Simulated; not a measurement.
A set of 12 reactions (group exchange), with CCSD(T)/CBS values in kJ/mol:

```tsv
reaction	ΔE
`O[Si]1(O[SiH3])CO1` + `B1O[SiH2]1` → `[SiH3][SiH]1BO1` + `O[Si]1(O)CO1`	97.7
`CSC[SiH2]O` + `NBF` → `CSCB(N)F` + `O[SiH3]`	0.0
`C=C=C([SiH3])[SiH3]` + `N[CH2][GeH3]` → `N[CH2][GeH2][SiH3]` + `C=C=C[SiH3]`	-0.7
`BCC(C)=O` + `C#CC` → `C#CCC(C)=O` + `BC`	8.3
`FC([SiH3])[SiH2]Cl` + `CCCF` → `FCC[SiH2]Cl` + `CC(F)[SiH3]`	-20.8
`NC(S)CC=O` + `[CH]1=[N][AlH]1` → `O=C[C]1=[N][AlH]1` + `CC(N)S`	-17.1
`O=CB[TeH]` + `NCF` → `NC(F)[TeH]` + `BC=O`	143.9
`CCB(F)Cl` + `CCCCNC(C)C` → `CC(C)NB(F)Cl` + `CCCCCC`	-148.8
`[CH3][GeH2][C](=O)O` + `FCF` → `[CH3][GeH2][CH](F)F` + `O=CO`	20.9
`[BH2][GaH][O]CC` + `[CH3][GeH3]` → `[BH2][GaH][GeH2][CH3]` + `CCO`	30.8
`O[SiH3]` + `ClCCl` → `[SiH3]C(Cl)Cl` + H₂O	90.5
`F[CH]([AlH2])[SiH3]` + `NCN[SiH3]` → `F[CH]([SiH3])[AlH][SiH3]` + `NCN`	35.9
```

Calculated with an electronic-structure code (gas phase, PBE0-D4/def2-TZVP geometries, no zero-point term in ΔE). CBS: MP2 limit from def2 TZ/QZ plus the TZ coupled-cluster correction, frozen cores. This one scheme is used for every species. DFT in def2-TZVPP. B3LYP here is the variant with VWN-RPA as its local correlation; programs differ in this. def2 core potentials past Kr. For Ga, Ge, Te outer-core shells are correlated without core-valence functions, which leaves a few kJ/mol of doubt a bond. Scalar relativity is left out up to krypton. One conformer a species, not always the lowest.

Problem. Give the mean, mean absolute and largest difference (level minus CCSD(T)/CBS, kJ/mol) for: PBE-D4, PBE0-D4, B3LYP-D4, ωB97X-V, ωB97M-V, B2PLYP, PBE0, B3LYP, SCS-MP2/def2-TZVPP, CCSD(T)/def2-TZVPP, MP2/def2-QZVPP, SCS-MP2/def2-QZVPP, MP2/CBS(def2), CCSD/CBS(def2). (Best estimate.)

Solution. The program gave:
| level | mean | mean absolute | largest |
| --- | --- | --- | --- |
| PBE-D4 | -6.1 | 8.8 | -28.6 |
| PBE0-D4 | -3.9 | 5.0 | -18.7 |
| B3LYP-D4 | 0.0 | 1.7 | -6.1 |
| ωB97X-V | 0.4 | 2.5 | 5.9 |
| ωB97M-V | 0.4 | 2.2 | -6.4 |
| B2PLYP | 1.6 | 2.9 | 11.5 |
| PBE0 | -3.9 | 5.8 | -19.8 |
| B3LYP | 0.1 | 3.8 | 14.8 |
| SCS-MP2/def2-TZVPP | 3.7 | 4.9 | 11.6 |
| CCSD(T)/def2-TZVPP | 0.5 | 1.4 | 3.3 |
| MP2/def2-QZVPP | 2.5 | 3.7 | 10.7 |
| SCS-MP2/def2-QZVPP | 3.7 | 4.9 | 12.8 |
| MP2/CBS(def2) | 2.0 | 3.3 | 10.6 |
| CCSD/CBS(def2) | 0.8 | 1.7 | 4.5 |

The largest T1 diagnostic in the set is 0.021, for `BC=O` (customary mark 0.02).

CCSD(T)/CBS is a level of theory with its own doubt, and the functionals carry their triple-zeta basis error, so these figures describe this set and don't rank the functionals.

Wall times of runs on species here (3 to 25 atoms): PBE-D4/def2-TZVPP single point (47 runs), 0.25 to 7.5 s each on 2 to 4 threads, plus one NVIDIA H100 GPU for 7 of the runs; B97M-V/def2-TZVPP single point (34 runs), 0.55 to 18 s each on 2 to 4 threads, plus one NVIDIA H100 GPU for one of the runs; CCSD(T)/def2-QZVPP single point (6 runs), 1.4 s to 8 min each on 2 to 4 threads, plus one NVIDIA H100 GPU for one of the runs; PBE0-D4/def2-TZVP vibrational analysis (33 runs), 0.8 s to 3.4 min each on 2 to 4 threads, plus one NVIDIA H100 GPU for one of the runs. They ran on various AMD EPYC, Arm Neoverse and Intel Xeon processors (where recorded). Some hosts and some GPUs were shared, and the program was a development build.
